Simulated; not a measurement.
A set of 12 reactions (ligand exchange), with CCSD(T)/CBS values in kJ/mol:

```tsv
reaction	ΔE
`CCO[SiH2]Cl` + `O[SiH](F)S` → `O[SiH](F)S[SiH2]Cl` + `CCO`	40.9
`NC[SiH2][AlH2]` + H–F → `F[SiH2][AlH2]` + CH₃NH₂	-130.5
`N[SiH2][GeH2][NH2]` + H₂Te → `N[SiH2][TeH]` + `[NH2][GeH3]`	-61.0
`C[SiH2]C(Cl)Cl` + CH₃OH → `CO[SiH2]C` + `ClCCl`	-93.6
`C=C[SiH2]O` + `[SH][GeH3]` → `C=C[SiH2][S][GeH3]` + H₂O	15.2
`C=[CH][SnH2][F]` + NH₃ → `[NH2][SnH2][F]` + `C=C`	-18.7
`BC1(F)C=C1` + `CN[SiH2]F` → `BN(C)[SiH2]F` + `FC1C=C1`	-121.2
`[GeH3][Se][GeH3]` + `NC(=O)S` → `O=C(S)[NH][GeH3]` + `[GeH3][SeH]`	36.8
`[SiH3]C[S][GaH2]` + `O[SiH3]` → `[SiH3][O][GaH2]` + `[SiH3]CS`	18.1
`C[C@@H]1[AlH][Si@H]1[SiH3]` + `C=C[Si](N)(O)F` → `C=C[Si](N)(F)O[SiH3]` + `C[CH]1[AlH][SiH2]1`	-87.7
`C[BH][AlH2]` + `OC=[Se]` → `CBOC=[Se]` + `[AlH3]`	-161.3
`[SiH3][SiH2]S` + `CBN` → `CBN[SiH3]` + `[SiH3]S`	-35.8
```

Program: an electronic-structure code. Geometries: PBE0-D4/def2-TZVP. ΔE: electronic, gas phase. CBS: MP2 limit from def2 TZ/QZ plus the TZ coupled-cluster correction, frozen cores. This one scheme is used for every species. DFT in def2-TZVPP. def2 core potentials past Kr. For Ga, Ge, Se, Sn, Te outer-core shells are correlated without core-valence functions, which leaves a few kJ/mol of doubt a bond. Scalar relativity is left out up to krypton. One conformer a species, not always the lowest.

Q: Give the mean, mean absolute and largest difference (level minus CCSD(T)/CBS, kJ/mol) for: r2SCAN-D4, PBE0-D4, ωB97X-V, ωB97M-V, B2PLYP, PBE0, MP2/def2-TZVPP, CCSD/def2-TZVPP, CCSD(T)/def2-TZVPP, HF/def2-QZVPP, MP2/def2-QZVPP, HF/CBS(def2), MP2/CBS(def2), CCSD/CBS(def2). (An estimate is asked.)

A: The calculation gave: 
| level | mean | mean absolute | largest |
| --- | --- | --- | --- |
| r2SCAN-D4 | 2.1 | 3.9 | 8.2 |
| PBE0-D4 | 5.2 | 7.6 | 17.2 |
| ωB97X-V | 0.1 | 3.6 | 8.4 |
| ωB97M-V | -0.3 | 2.3 | 6.9 |
| B2PLYP | -1.3 | 5.5 | 16.0 |
| PBE0 | 5.5 | 6.7 | 17.9 |
| MP2/def2-TZVPP | -2.7 | 3.3 | -8.4 |
| CCSD/def2-TZVPP | -0.8 | 4.9 | 11.4 |
| CCSD(T)/def2-TZVPP | -0.1 | 3.1 | -6.7 |
| HF/def2-QZVPP | -8.3 | 18.2 | -35.8 |
| MP2/def2-QZVPP | -3.0 | 3.3 | -8.3 |
| HF/CBS(def2) | -8.4 | 18.4 | -36.1 |
| MP2/CBS(def2) | -2.6 | 4.0 | -10.6 |
| CCSD/CBS(def2) | -0.7 | 2.6 | -5.3 |

The largest T1 diagnostic in the set is 0.017, for `CBOC=[Se]` (customary mark 0.02).

CCSD(T)/CBS is a level of theory with its own doubt, and the functionals carry their triple-zeta basis error, so these figures describe this set and don't rank the functionals.

Wall-clock times of runs on species here (2 to 15 atoms): PBE0-D4/def2-TZVPP single point (48 runs), 0.15 to 6 s each on 2 to 4 threads, plus one NVIDIA H100 GPU for 3 of the runs; B97M-V/def2-TZVPP single point (39 runs), 0.45 to 19 s each on 2 to 4 threads, plus one NVIDIA H100 GPU for one of the runs; MP2/def2-QZVPP single point (39 runs), 4.3 to 43 s each on 2 to 4 threads, plus one NVIDIA H100 GPU for 4 of the runs; PBE0-D4/def2-TZVP vibrational analysis (38 runs), 0.8 s to 5.1 min each on 2 to 4 threads, plus one NVIDIA H100 GPU for one of the runs. They ran on various AMD EPYC, Arm Neoverse and Intel Xeon processors (where recorded). Some hosts and some GPUs were shared, and the program was a development build.
